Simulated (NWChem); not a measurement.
System meant: InH₅S; SMILES of its parts S.[InH3]

The following NWChem deck was run.

```
start job
memory heap 200 mb stack 900 mb global 1100 mb
geometry units angstroms noautoz
  In     0.000118    -0.816871    -0.007337
  H      1.508501    -0.969485     0.839205
  H     -1.502452    -0.969955     0.849380
  H     -0.005740    -0.895348    -1.747081
  S     -0.000077     2.063715     0.073784
  H      0.974584     2.233279    -0.846269
  H     -0.981078     2.232948    -0.839568
end
basis spherical
  In library def2-svp
  H library def2-svp
  S library def2-svp
end
ecp
  In library def2-ecp
end
dft
  odft
  mult 2
  xc xpbe96 cpbe96
  iterations 150
  mulliken
end
task dft energy
```

End of the output:

```
 ==============================================================================
                                 internuclear angles
 ------------------------------------------------------------------------------
        center 1       |       center 2       |       center 3       |  degrees
 ------------------------------------------------------------------------------
    2 H                |   1 In               |   3 H                |   120.23
    2 H                |   1 In               |   4 H                |   119.08
    3 H                |   1 In               |   4 H                |   119.08
    6 H                |   5 S                |   7 H                |    92.74
 ------------------------------------------------------------------------------
                            number of included internuclear angles:          4
 ==============================================================================

 Summary of "ao basis" -> "" (spherical)
 ------------------------------------------------------------------------------
       Tag                 Description            Shells   Functions and Types
 ---------------- ------------------------------  ------  ---------------------
 In                         def2-svp                10       26   4s4p2d
 H                          def2-svp                 3        5   2s1p
 S                          def2-svp                 8       18   4s3p1d

 Summary of "ao basis" -> "ao basis" (spherical)
 ------------------------------------------------------------------------------
       Tag                 Description            Shells   Functions and Types
 ---------------- ------------------------------  ------  ---------------------
 In                         def2-svp                10       26   4s4p2d
 H                          def2-svp                 3        5   2s1p
 S                          def2-svp                 8       18   4s3p1d

      Symmetry analysis of basis
      --------------------------

        a'         45
        a"         24

  number of electrons :                   42
  multiplicity        :                    2
 ------------------------------------------------------------------------
  no. of electrons and multiplicity not compatible                  42
 ------------------------------------------------------------------------
 ------------------------------------------------------------------------
  current input line :
    27: task dft energy
 ------------------------------------------------------------------------
 ------------------------------------------------------------------------
 There is an error in the input file
 ------------------------------------------------------------------------
 For more information see the NWChem manual at https://nwchemgit.github.io

0: no. of electrons and multiplicity not compatible:Received an Error in Communication
```

Task: What is wrong, and how is it mended?

Result: The input was rejected before any calculation. Cause: the multiplicity doesn't fit the number of electrons (an even count wants an odd multiplicity, and the reverse). This input runs:
```
start job
memory heap 200 mb stack 900 mb global 1100 mb
geometry units angstroms noautoz
  In     0.000118    -0.816871    -0.007337
  H      1.508501    -0.969485     0.839205
  H     -1.502452    -0.969955     0.849380
  H     -0.005740    -0.895348    -1.747081
  S     -0.000077     2.063715     0.073784
  H      0.974584     2.233279    -0.846269
  H     -0.981078     2.232948    -0.839568
end
basis spherical
  In library def2-svp
  H library def2-svp
  S library def2-svp
end
ecp
  In library def2-ecp
end
dft
  xc xpbe96 cpbe96
  iterations 150
  mulliken
end
task dft energy
```
It converges to -590.97140 Ha (PBE/def2-SVP with def2 effective core potentials on In).
